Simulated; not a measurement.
The numbers below are computed, except where a source is named.
Ionisation ladder of radon, from Rn66+ to Rn85+. Each ion is in the ground configuration listed by NIST, and IE = E(next ion) - E(this ion), with E = 0 for the bare nucleus. Level of theory: Dirac Kohn-Sham, PBE, spin-unpolarised, spherical densities, point nucleus; open shells are shared between the two j in proportion to 2j + 1 (a radial shooting solver on a logarithmic mesh with Libxc functionals).

| species | configuration | E (hartree) | IE, Delta-SCF (eV) | -e(HOMO) (eV) | HOMO | <r> HOMO (bohr) | IE, NIST (eV) | kind | error (eV) |
|---|---|---|---|---|---|---|---|---|---|
| Rn66+ | [Ar] 3d2 | -18827.6167 | 7536.9 | 7388.6 | 3d5/2 | 0.140 | 7630 | theory | -93.1 |
| Rn67+ | [Ar] 3d1 | -18550.6415 | 7706.5 | 7556.6 | 3d5/2 | 0.139 | 7800 | theory | -93.5 |
| Rn68+ | [Ar] | -18267.4346 | 8524.6 | 8203.2 | 3p3/2 | 0.157 | 8260 | theory | +264.6 |
| Rn69+ | [Ne] 3s2 3p5 | -17954.1605 | 8677.6 | 8353.6 | 3p3/2 | 0.156 | 8410 | theory | +267.6 |
| Rn70+ | [Ne] 3s2 3p4 | -17635.2634 | 8831.1 | 8504.4 | 3p3/2 | 0.156 | 8570 | theory | +261.1 |
| Rn71+ | [Ne] 3s2 3p3 | -17310.7278 | 8984.7 | 8655.6 | 3p3/2 | 0.155 | 8710 | theory | +274.7 |
| Rn72+ | [Ne] 3s2 3p2 | -16980.5444 | 9138.5 | 8806.9 | 3p3/2 | 0.154 | 9610 | theory | -471.5 |
| Rn73+ | [Ne] 3s2 3p1 | -16644.7123 | 9291.9 | 8958.0 | 3p3/2 | 0.154 | 9780 | theory | -488.1 |
| Rn74+ | [Ne] 3s2 | -16303.2424 | 10167.1 | 10092.1 | 3s1/2 | 0.150 | 10120 | theory | +47.1 |
| Rn75+ | [Ne] 3s1 | -15929.6079 | 10317.5 | 10242.1 | 3s1/2 | 0.149 | 10290 | theory | +27.5 |
| Rn76+ | [Ne] | -15550.4478 | 22779 | 21620 | 2p3/2 | 0.0592 | 21770 | theory | +1008.8 |
| Rn77+ | [He] 2s2 2p5 | -14713.3433 | 23199 | 22027 | 2p3/2 | 0.0589 | 22160 | theory | +1038.6 |
| Rn78+ | [He] 2s2 2p4 | -13860.8116 | 23620 | 22437 | 2p3/2 | 0.0586 | 22600 | theory | +1020.2 |
| Rn79+ | [He] 2s2 2p3 | -12992.7866 | 24043 | 22847 | 2p3/2 | 0.0582 | 22990 | theory | +1053.0 |
| Rn80+ | [He] 2s2 2p2 | -12109.2211 | 24466 | 23259 | 2p3/2 | 0.0579 | 26310 | theory | -1843.5 |
| Rn81+ | [He] 2s2 2p1 | -11210.0947 | 24889 | 23670 | 2p3/2 | 0.0576 | 26830 | theory | -1940.7 |
| Rn82+ | [He] 2s2 | -10295.4284 | 27610 | 27423 | 2s1/2 | 0.0601 | 27490 | theory | +119.7 |
| Rn83+ | [He] 2s1 | -9280.7896 | 27974 | 27794 | 2s1/2 | 0.0599 | 27903.1 | theory | +70.4 |
| Rn84+ | [He] | -8252.7818 | 111558 | 110778 | 1s1/2 | 0.0150 | 110846.3 | theory | +711.4 |
| Rn85+ | 1s1 | -4153.1107 | 113012 | 112325 | 1s1/2 | 0.0149 | 112842 | theory | +169.7 |

Reference values: NIST Atomic Spectra Database (exp. = measured, semi-emp. = semi-empirical, theory = theoretical value adopted there). Errors are taken from the NIST values before rounding. The ionisation energy per charge of the ion left behind rises most, in proportion, at Rn84+ ([He]), from 333.02 to 1312.4 eV. Spin polarisation and multiplet splitting are left out, so open shells lie too high by an amount that depends on their filling. Sharing an open shell by 2j + 1 raises it above the true ground level by a part of the spin-orbit splitting, which enters the differences from NIST. Nuclear size, the Breit interaction and QED, all absent here, shift the 1s and 2s values of heavy ions.

Beside tabulated values, note that spin-unpolarised runs miss the spin-polarisation part of the exchange energy of open shells.

Run times: 20 timed runs behind this needed 0.03 to 0.1 s of wall time each (median 0.06 s), on one thread (processor not recorded).
